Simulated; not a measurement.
Reactions of CH6ClNOSi (`CO[SiH](N)Cl`).

Gas-phase electronic energies from the program, PBE0-D4/def2-TZVP geometries. CCSD(T)/CBS adds triple-zeta CCSD(T) − MP2 to the extrapolated MP2 energy (def2 sets, frozen cores). This one scheme is used for every species. Functionals use def2-TZVPP. Elements past krypton have def2 core potentials. For Ge, Zr outer-core shells are correlated without core-valence functions, which leaves a few kJ/mol of doubt a bond. Scalar relativity is left out up to krypton. One conformer a species, not always the lowest.

```csv
reaction,HF/CBS(def2) (kJ/mol),MP2/CBS(def2) (kJ/mol),r2SCAN-D4 (kJ/mol),PBE0-D4 (kJ/mol),CCSD(T)/CBS(def2) (kJ/mol)
`CO[SiH](N)Cl` + `CS[SiH2]S` → `CS[SiH](N)Cl` + `CO[SiH2]S`,17,17,19,18,18
`CO[SiH](N)Cl` + `CCO[SiH3]` → `CO[SiH](Cl)O[SiH3]` + `CCN`,-79,-74,-69,-68,-73
`CO[SiH](N)Cl` + H₂O → `CO[SiH](O)Cl` + NH₃,-55,-44,-50,-44,-45
`CO[SiH](N)Cl` + `F[CH2][GeH2][Cl]` → `CO[Si](N)(F)Cl` + `[CH3][GeH2][Cl]`,-283,-292,-277,-269,-281
`CO[SiH](N)Cl` + `O[SiH]([SiH3])[GeH3]` → `CO[Si](N)([SiH3])Cl` + `O[SiH2][GeH3]`,3,2,4,3,2
`CO[SiH](N)Cl` + HCl → `N[SiH](Cl)Cl` + CH₃OH,15,7,9,4,11
`CO[SiH](N)Cl` + `N[SiH2]S[SiH](N)O` → `N[SiH2]S[SiH](N)Cl` + `CO[SiH](N)O`,2,7,9,9,7
`CO[SiH](N)Cl` + `CO[SiH](C)O` → `CO[SiH](Cl)OC` + `C[SiH](N)O`,4,4,5,6,4
`CO[SiH](N)Cl` + `[NH2][Zr]([OH])([Cl])[Cl]` → `CO[SiH](N)O` + `[NH2][Zr]([Cl])([Cl])[Cl]`,-35,-26,-27,-24,-27
`CO[SiH](N)Cl` + ethylene → `C=C[SiH](N)OC` + HCl,118,108,107,103,104
```

Largest T1 diagnostic: 0.016, for `[NH2][Zr]([OH])([Cl])[Cl]`.

Wall times of runs on species here (2 to 15 atoms): PBE0-D4/def2-TZVPP single point (29 runs), 0.2 to 21 s each on 2 to 4 threads, plus one NVIDIA H100 GPU for 7 of the runs; PBE0-D4/def2-TZVP vibrational analysis (19 runs), 0.8 s to 5.7 min each on 2 to 4 threads, plus one NVIDIA H100 GPU for 2 of the runs. They ran on various AMD EPYC, Arm Neoverse and Intel Xeon processors (where recorded). Some hosts and some GPUs were shared with other jobs. The program was a development build.
